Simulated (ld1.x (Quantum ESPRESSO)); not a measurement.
## What one change does to a pseudopotential (Rn, TM)

```
Element                 : Rn
Generator               : ld1.x (Quantum ESPRESSO) 7.5
Type                    : norm-conserving Troullier–Martins (Kleinman–Bylander form)
Functional              : PBEsol
Relativity              : scalar-relativistic
Frozen core             : [Xe] 4f14 5d10
Valence charge          : 8
Reference configuration : 6s2 6p4 (charge +2)
Partial waves           : 6s (bound): rc 1.35 bohr; 6p (bound): rc 1.65 bohr; 6d channel at 0.5 Ry: rc 1.75 bohr
Local potential         : the d channel
Core correction         : none
```

Change: fully relativistic.

Cutoffs: the cutoffs (Ry, on a coarse ladder) from which the occupation-weighted sum of valence levels, in a spherical-Bessel basis at the reference potential, stays within 10 and 1 mRy of its value at 400 Ry; they do not see the model core or the augmentation charge, which bear on the density cutoff. Errors are all-electron minus pseudo energies relative to the spin-unpolarised reference configuration.

What does the change do?

The potential gets neither clearly harder nor softer (110 Ry and 200 Ry → 110 Ry and 200 Ry); both files keep a bound ghost (p, s); of the 6 tests that both files solve, the error grows in 2 and shrinks in 3 by more than 15 % and 0.3 meV (median size 14.4 → 12.1 meV).

```tsv
quantity	base	changed
cutoff, loose	110 Ry	110 Ry
cutoff, tight	200 Ry	200 Ry
bound ghosts	s, p	s, p3/2, p1/2
error for 6s2 6p6, meV [ΔE -32.21 → -32.74 eV]	+1.0	-14
error for 6s2 6p5, meV [ΔE -20.43 → -20.70 eV]	+5.1	-5.3
error for 6s2 6p3, meV [ΔE 29.77 → 30.07 eV]	-24	-7.7
error for 6s2 6p5.5, meV [ΔE -27.35 → -27.75 eV]	+3.6	-9.9
error for 6s2 6p2, meV [ΔE 69.44 → 70.08 eV]	-71	-33
error for 6s1 6p6, meV [ΔE -5.42 → -6.13 eV]	+32	+22
s: phases at 1.90 bohr within 0.05 rad from the reference energy up to (Ry; the scan ends near 5)	0.7	0.7
```

 A true bound ghost makes a file unfit for plane-wave use even where its test errors are small: the radial tests pick states by their node count and pass the ghost by.

Time and hardware: of two timed runs behind this, the shorter needed 3.3 s of wall time and the longer 4.8 s, on one thread (processor not recorded).
